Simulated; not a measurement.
Xe2+, 52 electrons, occupied as [Kr] 4d10 5s2 5p4.

Calculated with a radial shooting solver on a logarithmic mesh with Libxc functionals: scalar-relativistic Kohn-Sham, SCAN, spin-unpolarised, spherical densities, finite nucleus; meta-GGA in the generalised Kohn-Sham scheme; Fermi nuclear charge, rms radius 4.7859 fm.

Energy parts (eV):
part                       energy
total                 -202648.911
kinetic                213106.813
electron-nucleus      -489348.315
Hartree                 78680.580
exchange-correlation    -5087.989

Orbitals (lengths in bohr, moments of r in powers of bohr; r(max) is where P^2 peaks):
1s: occ. 2; eigenvalue (eV) -34452.17; r(max) 0.01715
2s: occ. 2; eigenvalue (eV) -5398.388; r(max) 0.09685
2p: occ. 6; eigenvalue (eV) -4842.296; r(max) 0.07783
3s: occ. 2; eigenvalue (eV) -1128.952; r(max) 0.2784
3p: occ. 6; eigenvalue (eV) -947.8578; r(max) 0.2726
3d: occ. 10; eigenvalue (eV) -680.1936; r(max) 0.2263
4s: occ. 2; eigenvalue (eV) -223.8231; r(max) 0.6616
4p: occ. 6; eigenvalue (eV) -166.1464; r(max) 0.6936
4d: occ. 10; eigenvalue (eV) -81.8855; r(max) 0.7476
5s: occ. 2; eigenvalue (eV) -40.0571; r(max) 1.597
5p: occ. 4; eigenvalue (eV) -26.9365; r(max) 1.834

The highest occupied level is 5p at -26.936 eV. The density falls to 0.001 e/bohr^3 at r = 3.85 bohr.

The run behind this needed 0.17 s (wall time) on one thread (processor not recorded).
